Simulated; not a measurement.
osmium atom (Os), quintet (core potentials on Os); B3LYP/def2-SVP run with an electronic-structure code.

This input is right and runs as meant.

The program was given this input:
Input:
```yaml
crystal:
  periodic: [false, false, false]
  atoms:
    - {symbol: Os, position_ang: [0.00000000, 0.00000000, 0.00000000]}
basis:
  gaussian:
    orbitals: def2-SVP
hamiltonian:
  xc: b3lyp
magnetization: {spin_polarized: true, initial_magnetization: 4}
```

It converges to -90.58953 Eh.

Edit:
```diff
 crystal:
-  periodic: [false, false, false]
+  periodic: [true, true, true]
   atoms:
```

Task: What happens when this is run?

Result: periodic was left true beside a Gaussian basis. The program stops before any SCF cycle: `Error: YAML parse error: error: line 2 column 3: crystal: missing field 'lattice' (a structure is typed as 'lattice' and 'atoms', a molecule's as 'atoms' in Å alone, or read from a run's directory, 'checkpoint')`.

Edit:
Input:
```diff
   gaussian:
-    orbitals: def2-SVP
+  orbitals: def2-SVP
 hamiltonian:
```

Task: What happens when this is run?

Result: The block under gaussian lost its indent. The program stops before any SCF cycle: `Error: YAML parse error: error: line 6 column 11: 'gaussian:' is empty; name the basis at 'orbitals', or remove the key`.

Edit:
```diff
 magnetization: {spin_polarized: true, initial_magnetization: 4}
+accuracy: tight
```

Task: Predict the outcome of the edited job.

Result: accuracy has a value that isn't offered. The program stops before any SCF cycle: `Error: YAML parse error: error: line 11 column 1: unknown variant 'tight', expected one of low, medium, high`.

Edit:
```diff
   xc: b3lyp
-magnetization: {spin_polarized: true, initial_magnetization: 4}
+magnetization: {spin_polarized: true, initial_magnetization: 5}
```

Task: What does the program do after this edit?

Result: initial_magnetization was given the multiplicity, not the unpaired electrons. The program stops before any SCF cycle: `Error: a molecule whose nuclei and cores have a total charge of 16 cannot have a net charge of 0 together with 5 unpaired electrons`.
